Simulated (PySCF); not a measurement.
**Bonding in PPSbSb tetrahedron**

Compound: PPSbSb tetrahedron, Sb2P2.
Structure used (PBE0-D3(BJ)/def2-SVP), in Å, numbered top down from 1:
```xyz
4
Sb2P2 angstrom
P     -0.3923   -0.5610    1.2567
P     -0.1170    1.3894    0.2083
Sb     1.6150   -0.4003   -0.2916
Sb    -1.0224   -0.5185   -1.2038
```

Bond orders from the PBE0/pcSseg-1 (def2-TZVP on Sb) density (PySCF). Isolated species at its PBE0-D3(BJ)/def2-SVP geometry, gas phase. Atoms past krypton carry effective core potentials; spin–orbit coupling is left out.

(1) Give the Mayer order of every bond, beside its length.

(2) Sum the orders of all bonds at each heavy atom with more than one neighbour.

Answers

(1) 
```csv
bond,length (Å),Mayer order
P1–P2,2.231,0.901
P1–Sb3,2.540,0.992
P1–Sb4,2.540,0.992
P2–Sb3,2.540,0.992
P2–Sb4,2.541,0.992
Sb3–Sb4,2.793,1.072
```

(2) P1 2.885, P2 2.885, Sb3 3.056, Sb4 3.056. Orders between atoms that aren't bonded are not in these sums.

For a closed shell the Mayer order of atoms A and B is Σ (PS)μν (PS)νμ over the basis functions μ on A and ν on B, with P the density and S the overlap matrix.

Time and hardware: the PBE0/pcSseg-1 Sb:def2-TZVP NMR shielding run behind this (4 atoms in its input) took 22 s of wall time on one thread of Arm Neoverse V1, with a peak memory of 0.79 GiB. The host was shared, so the time is rough.
